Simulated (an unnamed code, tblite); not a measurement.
Species of one formula, C$_{5}$H$_{11}$GaN$_{2}$ (singlet), each relaxed with PBE0-D4/def2-SVP in the unnamed code.

The xTB rows come from tblite. HSE06 is defined as in plane-wave codes, on full-range PBE exchange. Correlated methods freeze 16 core orbitals; core or outer-core shells of Ga are correlated, in sets that lack core-valence functions.

Other spin states weren't relaxed.

A: GaMe2(nacnacH) (C₅H₁₁GaN₂)

B: Ga(IMe)H3 (C5H11GaN2)

Estimate which lies lowest at each level, and how far above it the others are (eV).


| level | A | B |
| --- | --- | --- |
| GFN1-xTB | 0.00 | 0.04 |
| HF/STO-3G | 0.00 | 1.91 |
| HF/def2-TZVP | 0.00 | 2.44 |
| PBE-D4/def2-SVP | 0.00 | 2.10 |
| PBE-D4/def2-TZVP | 0.00 | 2.33 |
| revPBE-D4/def2-TZVP | 0.00 | 2.29 |
| r2SCAN-D4/def2-TZVP | 0.00 | 2.46 |
| PBE0-D4/def2-SVP | 0.00 | 2.10 |
| PBE0-D4/def2-TZVP | 0.00 | 2.30 |
| HSE06-D4/def2-TZVP | 0.00 | 2.31 |
| B2PLYP/def2-TZVP | 0.00 | 2.50 |
| RPA@PBE/def2-TZVP | 0.00 | 2.50 |
| MP2/def2-TZVP | 0.00 | 2.46 |
Point groups (tolerance 0.1 Å): A not assigned, B not assigned. From def2-SVP to def2-TZVP the PBE0 values move by up to 0.20 eV, so results in the small set are rough.

Cost: timed runs behind this (inputs of 19 atoms), on Arm Neoverse V1. Of these: MP2/def2-TZVP single point in the unnamed code (2 runs), 13 to 19 s each on 4 threads. The hosts were shared, so the times are rough. The unnamed code was a development build.
